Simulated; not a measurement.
Reactions of BH7O2Si2, SMILES `OB([SiH3])O[SiH3]`.

Gas-phase electronic energies from the program, PBE0-D4/def2-TZVP geometries. CCSD(T)/CBS is the MP2 limit (def2-TZVPP, def2-QZVPP) plus CCSD(T) − MP2 in def2-TZVPP, frozen cores. This one scheme is used for every species. DFT in def2-TZVPP. Elements past krypton have def2 core potentials. For Se, Te outer-core shells are correlated without core-valence functions, which leaves a few kJ/mol of doubt a bond. Scalar relativity is left out up to krypton. One conformer a species, not always the lowest.

```json
{"reaction": "`OB([SiH3])O[SiH3]` + `[CH3][AlH][TeH]` → `[CH3][AlH][Te][SiH3]` + `OB(O)[SiH3]`", "ωB97M-V (kJ/mol)": "38", "B2PLYP (kJ/mol)": "41"}
{"reaction": "`OB([SiH3])O[SiH3]` + `N[SiH3]` → `OB([SiH3])N[SiH3]` + `O[SiH3]`", "ωB97M-V (kJ/mol)": "21", "B2PLYP (kJ/mol)": "21"}
{"reaction": "`OB([SiH3])O[SiH3]` + `CB1CN1` → `CB1CN1[SiH3]` + `OB(O)[SiH3]`", "ωB97M-V (kJ/mol)": "28", "B2PLYP (kJ/mol)": "26"}
{"reaction": "`OB([SiH3])O[SiH3]` + `BS` → `BS[SiH3]` + `OB(O)[SiH3]`", "ωB97M-V (kJ/mol)": "52", "B2PLYP (kJ/mol)": "54"}
{"reaction": "`OB([SiH3])O[SiH3]` + `[SiH3]C#CS` → `[SiH3]C#CS[SiH3]` + `OB(O)[SiH3]`", "ωB97M-V (kJ/mol)": "40", "B2PLYP (kJ/mol)": "41"}
{"reaction": "`OB([SiH3])O[SiH3]` + `B[Si](O)(F)Cl` → `B[Si](F)(Cl)O[SiH3]` + `OB(O)[SiH3]`", "ωB97M-V (kJ/mol)": "-2", "B2PLYP (kJ/mol)": "-4"}
{"reaction": "`OB([SiH3])O[SiH3]` + `NB[SeH]` → `NB[Se][SiH3]` + `OB(O)[SiH3]`", "ωB97M-V (kJ/mol)": "42", "B2PLYP (kJ/mol)": "45"}
```

Task: Give the CCSD(T)/CBS values in the same order. (An estimate is asked.)

Result: the program gave: 35, 19, 27, 51, 39, -3, 40 kJ/mol.

Largest T1 diagnostic: 0.015, for `BS`.

Wall times of runs on species here (5 to 13 atoms): PBE0-D4/def2-TZVPP single point (17 runs), 0.55 to 5.5 s each; wB97M-V/def2-TZVPP single point (17 runs), 2.1 to 18 s each; CCSD(T)/def2-QZVPP single point (2 runs), 12 to 49 s each; CCSD(T)/def2-TZVPP single point (17 runs), 1.5 s to 5.9 min each. They ran on 2 to 4 threads of various AMD EPYC, Arm Neoverse and Intel Xeon processors (where recorded). Some hosts were shared, so the times are rough. The program was a development build.
